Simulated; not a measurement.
A set of 12 reactions (hydrogenolysis), with CCSD(T)/CBS values in kJ/mol:

```
                                                          reaction     ΔE
                         `CC1BC[SiH2]1` + H₂ → `B1C[SiH2]C1` + CH₄  -74.5
                         `C[B]([InH2])CF` + H₂ → `CBCF` + `[InH3]`  -12.5
`[NH2][Ge][N]([SiH3])[SiH3]` + H₂ → `[SiH3][N]([SiH3])[GeH]` + NH₃   51.0
                     `C=CC#[C][GaH2]` + H₂ → `C#[C][GaH2]` + `C=C`  -20.3
                      `N[CH](O)[InH2]` + H₂ → `N[CH2][InH2]` + H₂O  -82.8
                     `FBC[CH2][GaH2]` + H₂ → `BC[CH2][GaH2]` + H–F  126.2
       `[SiH3]C[BH][AlH][SiH3]` + H₂ → `BC[SiH3]` + `[AlH2][SiH3]`  -41.9
                  `C=C[O][GeH2][F]` + H₂ → `C=C` + `[OH][GeH2][F]`  -79.6
         `[SiH3][NH][AlH][BH]Cl` + H₂ → `[AlH2][BH]Cl` + `N[SiH3]`   95.9
                                 `BBC(=N)Br` + H₂ → `N=CBr` + `BB`   -4.9
                  `CO[SiH2][SiH2]F` + H₂ → `F[SiH2][SiH3]` + CH₃OH   59.6
             `[OH][Al]([SiH3])[Br]` + H₂ → `[SiH3][AlH][Br]` + H₂O  125.6
```

Program: an electronic-structure code. Geometries: PBE0-D4/def2-TZVP. ΔE: electronic, gas phase. CBS: MP2 limit from def2 TZ/QZ plus the TZ coupled-cluster correction, frozen cores. This one scheme is used for every species. Functionals use def2-TZVPP. B3LYP here is the variant with VWN-RPA as its local correlation; programs differ in this. HSE06 is defined as in plane-wave codes. def2 core potentials past Kr. For Br, Ga, Ge, In outer-core shells are correlated without core-valence functions, which leaves a few kJ/mol of doubt a bond. Scalar relativity is left out up to krypton. One conformer a species, not always the lowest. Close contacts that the SMILES don't draw, and that count in the energies: Br···B 2.61 Å in `BBC(=N)Br`.

**Question.** Give the mean, mean absolute and largest difference (level minus CCSD(T)/CBS, kJ/mol) for: LDA (SPW92), revPBE-D4, HSE06-D4, BHLYP-D4, ωB97X-V, ωB97M-V, revPBE, BLYP, B3LYP, HSE06, MP2/def2-SVP, HF/def2-TZVPP, SCS-MP2/def2-QZVPP, HF/CBS(def2). (An estimate is asked.)

**Answer.** The calculation gave: 
```tsv
level	mean	mean absolute	largest
LDA (SPW92)	10.1	11.8	24.4
revPBE-D4	9.2	10.1	22.5
HSE06-D4	0.4	5.5	11.7
BHLYP-D4	-3.8	6.3	-16.4
ωB97X-V	-1.6	5.3	-12.1
ωB97M-V	-0.4	4.0	-9.8
revPBE	-3.8	8.1	-17.9
BLYP	-4.4	9.6	-15.6
B3LYP	-7.5	10.0	-18.7
HSE06	-4.6	6.8	-14.3
MP2/def2-SVP	4.2	9.4	26.7
HF/def2-TZVPP	-24.2	24.6	-51.3
SCS-MP2/def2-QZVPP	-0.9	3.4	-11.1
HF/CBS(def2)	-24.4	24.7	-52.4
```

The largest T1 diagnostic in the set is 0.014, for `[InH3]` (customary mark 0.02).

CCSD(T)/CBS is a level of theory with its own doubt, and the functionals carry their triple-zeta basis error, so these figures describe this set and don't rank the functionals.

Wall times of runs on species here (2 to 15 atoms): revPBE-D4/def2-TZVPP single point (35 runs), 0.1 to 3.9 s each on 2 to 4 threads; PBE0-D4/def2-TZVPP single point (35 runs), 0.05 to 6 s each on 2 to 4 threads; CCSD(T)/def2-SVP single point (35 runs), 0.1 to 9.5 s each on 2 to 4 threads; CCSD(T)/def2-QZVPP single point (12 runs), 0.15 to 87 s each on 2 to 4 threads, plus one NVIDIA H100 GPU for 4 of the runs; MP2/def2-QZVPP single point (23 runs), 3.2 to 54 s each on 2 to 4 threads; PBE0-D4/def2-TZVP vibrational analysis (35 runs), 0.15 s to 3.8 min each on 2 to 4 threads. They ran on various AMD EPYC, Arm Neoverse and Intel Xeon processors (where recorded). Some hosts and some GPUs were shared, and the program was a development build.
